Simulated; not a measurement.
All-electron atom: the francium ion Fr66+ in [Ar] 3d3 (the NIST ground configuration). Method: Dirac Kohn-Sham, LB94 model potential, spin-unpolarised, spherical densities, finite nucleus; open shells fill j = l - 1/2 first; Fermi nuclear charge, rms radius 5.6951 fm; computed with a radial shooting solver on a logarithmic mesh with Libxc functionals. Some entries of the table are withheld. Estimate them.

orbital,occ.,eigenvalue (hartree),<r^2> (bohr^2)
1s1/2,2,-3914.358,(1)
2s1/2,2,-865.1457,0.004472
2p1/2,2,-841.9203,0.003108
2p3/2,4,-733.0354,0.004241
3s1/2,2,(2),0.02668
3p1/2,2,(3),(4)
3p3/2,4,(5),(6)
3d3/2,3,-281.2901,0.02099
3d5/2,0,-275.1711,0.02229

Answer. 
(1) 1s1/2 <r^2> (bohr^2): 0.0003049
(2) 3s1/2 eigenvalue (hartree): -331.7990
(3) 3p1/2 eigenvalue (hartree): -322.4100
(4) 3p1/2 <r^2> (bohr^2): 0.02375
(5) 3p3/2 eigenvalue (hartree): -294.6810
(6) 3p3/2 <r^2> (bohr^2): 0.02874

Cost: the calculation behind this took 0.12 s of wall time on one thread (processor not recorded).
